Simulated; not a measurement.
Values are calculated unless marked as measured or tabulated.
Pa0.75+, 90.25 electrons, occupied as [Hg] 5f2 6p(1/2: 2, 3/2: 3.25) 6d1 7s2 (fractional occupations, a model configuration).

Level of theory: Dirac Kohn-Sham, PBEsol, spin-unpolarised, spherical densities, finite nucleus; open shells fill j = l - 1/2 first; Fermi nuclear charge, rms radius 5.6995 fm (a radial shooting solver on a logarithmic mesh with Libxc functionals).

Energy parts (hartree):
total: -27279.0468
kinetic: 33167.5892
electron-nucleus: -70165.5764
Hartree: 10180.7798
exchange-correlation: -461.8394

Orbitals (lengths in bohr, moments of r in powers of bohr; r(max) is where P^2 peaks; r(90%) holds 90 % of the orbital's charge):
| orbital | occ. | eigenvalue (hartree) | <1/r> | <r> | r(max) | r(90%) | small-component weight |
|---|---|---|---|---|---|---|---|
| 1s1/2 | 2 | -4137.960 | 120.1 | 0.01389 | 0.008293 | 0.0257 | 1.24e-01 |
| 2s1/2 | 2 | -769.8802 | 30.29 | 0.05752 | 0.04940 | 0.0909 | 2.92e-02 |
| 2p1/2 | 2 | -742.8985 | 30.28 | 0.04661 | 0.03533 | 0.0788 | 2.93e-02 |
| 2p3/2 | 4 | -609.7520 | 22.50 | 0.05670 | 0.04413 | 0.0922 | 2.49e-02 |
| 3s1/2 | 2 | -193.7626 | 11.04 | 0.1497 | 0.1393 | 0.221 | 1.00e-02 |
| 3p1/2 | 2 | -181.3269 | 10.95 | 0.1406 | 0.1290 | 0.213 | 9.96e-03 |
| 3p3/2 | 4 | -150.7439 | 8.901 | 0.1588 | 0.1465 | 0.238 | 8.66e-03 |
| 3d3/2 | 4 | -130.6747 | 8.805 | 0.1370 | 0.1128 | 0.213 | 8.55e-03 |
| 3d5/2 | 6 | -124.4296 | 8.385 | 0.1424 | 0.1174 | 0.220 | 8.23e-03 |
| 4s1/2 | 2 | -49.15308 | 4.730 | 0.3259 | 0.3103 | 0.467 | 3.61e-03 |
| 4p1/2 | 2 | -43.53915 | 4.623 | 0.3243 | 0.3063 | 0.470 | 3.51e-03 |
| 4p3/2 | 4 | -35.60818 | 3.915 | 0.3606 | 0.3405 | 0.521 | 3.01e-03 |
| 4d3/2 | 4 | -26.56295 | 3.735 | 0.3579 | 0.3284 | 0.531 | 2.80e-03 |
| 4d5/2 | 6 | -25.09925 | 3.587 | 0.3689 | 0.3383 | 0.546 | 2.68e-03 |
| 4f5/2 | 6 | -13.21939 | 3.315 | 0.3597 | 0.2886 | 0.559 | 2.34e-03 |
| 4f7/2 | 8 | -12.84207 | 3.260 | 0.3652 | 0.2930 | 0.567 | 2.29e-03 |
| 5s1/2 | 2 | -11.00622 | 2.089 | 0.6830 | 0.6475 | 0.965 | 1.14e-03 |
| 5p1/2 | 2 | -8.84197 | 1.978 | 0.7116 | 0.6670 | 1.01 | 1.05e-03 |
| 5p3/2 | 4 | -6.99285 | 1.717 | 0.7911 | 0.7391 | 1.13 | 8.82e-04 |
| 5d3/2 | 4 | -3.81307 | 1.492 | 0.8915 | 0.8028 | 1.30 | 6.92e-04 |
| 5d5/2 | 6 | -3.54043 | 1.437 | 0.9200 | 0.8268 | 1.34 | 6.55e-04 |
| 6s1/2 | 2 | -1.90906 | 0.8828 | 1.506 | 1.384 | 2.14 | 2.79e-04 |
| 6p1/2 | 2 | -1.28428 | 0.7823 | 1.682 | 1.511 | 2.42 | 2.23e-04 |
| 6p3/2 | 3.25 | -0.97593 | 0.6756 | 1.911 | 1.701 | 2.75 | 1.74e-04 |
| 5f5/2 | 2 | -0.33446 | 0.8867 | 1.515 | 1.100 | 2.47 | 2.72e-04 |
| 7s1/2 | 2 | -0.31650 | 0.3350 | 3.760 | 3.363 | 5.38 | 4.53e-05 |
| 5f7/2 | 0 | -0.30742 | 0.8628 | 1.560 | 1.122 | 2.55 | 2.59e-04 |
| 6d3/2 | 1 | -0.29040 | 0.4480 | 2.853 | 2.306 | 4.33 | 7.64e-05 |
| 6d5/2 | 0 | -0.26825 | 0.4271 | 2.983 | 2.408 | 4.53 | 6.96e-05 |

The highest occupied level is 6d3/2 at -7.902 eV. The configuration is held as typed, so some empty levels lie below it. The density falls to 0.001 e/bohr^3 at r = 5.14 bohr. Summed over all electrons, <r^2> = 91.06 bohr^2, which gives a Langevin (diamagnetic) susceptibility term of -72.1 x 10^-6 cm^3/mol.

Cost: the run behind this needed 0.21 s of wall time on one thread (processor not recorded).
